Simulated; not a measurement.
Results of a calculation; reference values are marked as such.
Species: Ho7+. Configuration: [Xe] 4f(5/2: 6, 7/2: 0) (not the ground configuration).

Code: a radial shooting solver on a logarithmic mesh with Libxc functionals. Model: Dirac Kohn-Sham, PBE, spin-unpolarised, spherical densities, finite nucleus; Fermi nuclear charge, rms radius 5.2022 fm.

Energy parts (Ry):
| part | energy |
|---|---|
| total | -25228.1999 |
| kinetic | 27760.7134 |
| electron-nucleus | -61735.7130 |
| Hartree | 9279.8911 |
| exchange-correlation | -533.0915 |

Orbitals (lengths in bohr, moments of r in powers of bohr; r(max) is where P^2 peaks):
1s1/2: occ. 2; eigenvalue (Ry) -4083.173; r(max) 0.01311; <1/r> 76.04; <r> 0.02074; <r^4> 9.259e-07; small-component weight 6.27e-02
2s1/2: occ. 2; eigenvalue (Ry) -690.9221; r(max) 0.07480; <1/r> 18.25; <r> 0.08755; <r^4> 0.0001442; small-component weight 1.40e-02
2p1/2: occ. 2; eigenvalue (Ry) -658.0827; r(max) 0.05626; <1/r> 18.22; <r> 0.07292; <r^4> 0.00008852; small-component weight 1.40e-02
2p3/2: occ. 4; eigenvalue (Ry) -595.1313; r(max) 0.06238; <1/r> 15.88; <r> 0.08009; <r^4> 0.0001197; small-component weight 1.29e-02
3s1/2: occ. 2; eigenvalue (Ry) -162.3842; r(max) 0.2115; <1/r> 6.672; <r> 0.2295; <r^4> 0.005500; small-component weight 4.48e-03
3p1/2: occ. 2; eigenvalue (Ry) -148.0104; r(max) 0.1991; <1/r> 6.587; <r> 0.2192; <r^4> 0.004952; small-component weight 4.42e-03
3p3/2: occ. 4; eigenvalue (Ry) -134.8687; r(max) 0.2119; <1/r> 5.991; <r> 0.2327; <r^4> 0.006196; small-component weight 4.11e-03
3d3/2: occ. 4; eigenvalue (Ry) -110.1974; r(max) 0.1676; <1/r> 5.872; <r> 0.2055; <r^4> 0.004391; small-component weight 3.99e-03
3d5/2: occ. 6; eigenvalue (Ry) -107.3301; r(max) 0.1712; <1/r> 5.726; <r> 0.2097; <r^4> 0.004704; small-component weight 3.90e-03
4s1/2: occ. 2; eigenvalue (Ry) -39.96224; r(max) 0.4825; <1/r> 2.820; <r> 0.5140; <r^4> 0.1286; small-component weight 1.47e-03
4p1/2: occ. 2; eigenvalue (Ry) -34.22431; r(max) 0.4847; <1/r> 2.717; <r> 0.5223; <r^4> 0.1428; small-component weight 1.39e-03
4p3/2: occ. 4; eigenvalue (Ry) -31.18594; r(max) 0.5111; <1/r> 2.515; <r> 0.5515; <r^4> 0.1769; small-component weight 1.28e-03
4d3/2: occ. 4; eigenvalue (Ry) -21.69983; r(max) 0.5127; <1/r> 2.313; <r> 0.5743; <r^4> 0.2310; small-component weight 1.11e-03
4d5/2: occ. 6; eigenvalue (Ry) -21.13326; r(max) 0.5211; <1/r> 2.264; <r> 0.5840; <r^4> 0.2467; small-component weight 1.09e-03
4f5/2: occ. 6; eigenvalue (Ry) -9.57592; r(max) 0.4939; <1/r> 1.874; <r> 0.6576; <r^4> 0.5529; small-component weight 7.73e-04
4f7/2: occ. 0; eigenvalue (Ry) -9.47783; r(max) 0.4978; <1/r> 1.857; <r> 0.6633; <r^4> 0.5720; small-component weight 7.62e-04
5s1/2: occ. 2; eigenvalue (Ry) -11.41924; r(max) 1.067; <1/r> 1.182; <r> 1.145; <r^4> 3.014; small-component weight 3.87e-04
5p1/2: occ. 2; eigenvalue (Ry) -9.57832; r(max) 1.132; <1/r> 1.090; <r> 1.227; <r^4> 4.067; small-component weight 3.38e-04
5p3/2: occ. 4; eigenvalue (Ry) -9.00192; r(max) 1.192; <1/r> 1.025; <r> 1.290; <r^4> 4.942; small-component weight 3.11e-04

The highest occupied level is 5p3/2 at -122.48 eV. The configuration is held as typed, so some empty levels lie below it. Summed over all electrons, <r^2> = 24.43 bohr^2, which gives a Langevin (diamagnetic) susceptibility term of -19.3 x 10^-6 cm^3/mol. The density falls to 0.001 e/bohr^3 at r = 2.69 bohr. The electron density at the nucleus is 8.056e+05 e/bohr^3.

The run behind this took 0.18 s of wall time on one thread (processor not recorded).
